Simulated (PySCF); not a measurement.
Species: In(NH3)Me3, C₃H₁₂InN.
Bonds: In1–N2, In1–C6, In1–C10, In1–C14. Hydrogens: H3, H4, H5 on N2; H7, H8, H9 on C6; H11, H12, H13 on C10; H15, H16, H17 on C14.

Computed with PBE0-D3(BJ)/def2-SVP geometry optimisation, gas phase, def2 core potentials past Kr in PySCF 2.14.0.

Give the optimised bond lengths and angles.

| bond | length (Å) |
| --- | --- |
| In1–N2 | 2.429 |
| In1–C6, In1–C10, In1–C14 | 2.187 |
| N2–H3, N2–H4, N2–H5 | 1.019 |
| C6–H7 and 8 like bonds | 1.102 |

Bonds in one row agree within 0.01 Å and their mean is given. A selection of angles:
| angle | degrees |
| --- | --- |
| N2–In1–C6 | 96.1 |
| C6–In1–C10 | 119.1 |
| In1–N2–H3 | 111.0 |
| H3–N2–H4 | 107.5 |
| In1–C6–H7 | 110.4 |
| In1–C6–H8 | 111.4 |
| H7–C6–H8 | 107.3 |

In1 (indium bonded to 3 C and N) has angles from 95.8° to 119.1°. All 3 C–In bonds measure 2.187 Å. N2 (nitrogen bonded to In and 3 H) is tetrahedral (angles from 107.5° to 111.7°).

Point group: near C3v, missed by 0.21 Å at most; the miss may be what the optimiser left on a soft mode (C3 holds within 0.08 Å). No frequency check.

The run took 90 s of wall time on an Intel Xeon Platinum 8488C with one thread (shared host), and the process peaked at 0.62 GiB of memory. This is the geometry optimisation.
